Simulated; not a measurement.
A set of 12 reactions (isomerisation), with CCSD(T)/CBS values in kJ/mol:

```csv
reaction,ΔE
`O=CC(O)[SiH3]` → `C=C(O)[SiH2]O`,-142.6
`CC1=CCCC1` → `CC#CCCC`,112.4
`C/C=C\C(C)C` → `C1CCCCC1`,-52.8
`N[Si]1(F)C=CO1` → `CO[SiH](F)C#N`,20.9
`CC(C)(C)C(N)=O` → `CCCCC(N)=O`,7.6
`C=C=C(O)CO` → `C=CCOC=O`,-126.7
`C=C=C(O)CO` → `C=CC(=O)OC`,-150.6
`C#C/N=C\C` → `C=CN1C=C1`,185.6
`F[SiH2]O[SiH2]Cl` → `O[Si](F)([SiH3])Cl`,108.4
`CC[N](C)[Ge]([Cl])([Cl])[Cl]` → `CC(C)[NH][Ge]([Cl])([Cl])[Cl]`,-40.8
`[SiH3]OC[SiH2]S` → `O[SiH2]C[SiH2]S`,-121.9
`C[C]1=C[CH2][AlH]1` → `C#[C][Al]([CH3])[CH3]`,-42.3
```

Gas-phase electronic energies from the program, PBE0-D4/def2-TZVP geometries. CCSD(T)/CBS is the MP2 limit (def2-TZVPP, def2-QZVPP) plus CCSD(T) − MP2 in def2-TZVPP, frozen cores. Double bonds are as drawn, so ΔE can hold a change between cis and trans. Functionals use def2-TZVPP. B3LYP here is the variant with VWN-RPA as its local correlation; programs differ in this. For Ge outer-core shells are correlated without core-valence functions, which leaves a few kJ/mol of doubt a bond. Scalar relativity is left out up to krypton. One conformer a species, not always the lowest.

Q: Give the mean, mean absolute and largest difference (level minus CCSD(T)/CBS, kJ/mol) for: PBE-D4, r2SCAN-D4, B3LYP-D4, ωB97X-V, ωB97M-V, PBE, r2SCAN, PBE0, B3LYP, MP2/def2-TZVPP, CCSD(T)/def2-TZVPP, HF/def2-QZVPP, HF/CBS(def2), CCSD/CBS(def2). (An estimate is asked.)

A: the program gave:
| level | mean | mean absolute | largest |
| --- | --- | --- | --- |
| PBE-D4 | 5.8 | 12.0 | -32.0 |
| r2SCAN-D4 | 3.7 | 7.2 | 21.9 |
| B3LYP-D4 | 2.7 | 7.0 | 14.9 |
| ωB97X-V | 1.5 | 9.5 | 19.9 |
| ωB97M-V | 1.9 | 3.9 | 10.3 |
| PBE | 4.7 | 11.9 | -30.7 |
| r2SCAN | 3.4 | 7.2 | 21.8 |
| PBE0 | 4.7 | 11.2 | 30.8 |
| B3LYP | 1.1 | 9.1 | 20.6 |
| MP2/def2-TZVPP | -0.8 | 4.6 | -8.1 |
| CCSD(T)/def2-TZVPP | -0.1 | 3.6 | -10.8 |
| HF/def2-QZVPP | -4.0 | 19.6 | -36.7 |
| HF/CBS(def2) | -4.0 | 19.6 | -36.6 |
| CCSD/CBS(def2) | -0.6 | 2.0 | 4.4 |

The largest T1 diagnostic in the set is 0.015, for `C=CC(=O)OC` (customary mark 0.02).

CCSD(T)/CBS is a level of theory with its own doubt, and the functionals carry their triple-zeta basis error, so these figures describe this set and don't rank the functionals.

Wall-clock times of runs on species here (9 to 18 atoms): PBE-D4/def2-TZVPP single point (23 runs), 1.5 to 16 s each on 2 to 5 threads, plus one NVIDIA H100 GPU for 8 of the runs; B3LYP-D4/def2-TZVPP single point (23 runs), 2.8 to 21 s each on 2 to 5 threads, plus one NVIDIA H100 GPU for 8 of the runs; MP2/def2-QZVPP single point (23 runs), 6 to 54 s each on 2 to 5 threads, plus one NVIDIA H100 GPU for 8 of the runs; PBE0-D4/def2-TZVP vibrational analysis (15 runs), 81 s to 6.7 min each on 2 to 5 threads, plus one NVIDIA H100 GPU for 4 of the runs. They ran on various AMD EPYC, Arm Neoverse and Intel Xeon processors (where recorded). Some hosts and some GPUs were shared, and the program was a development build.
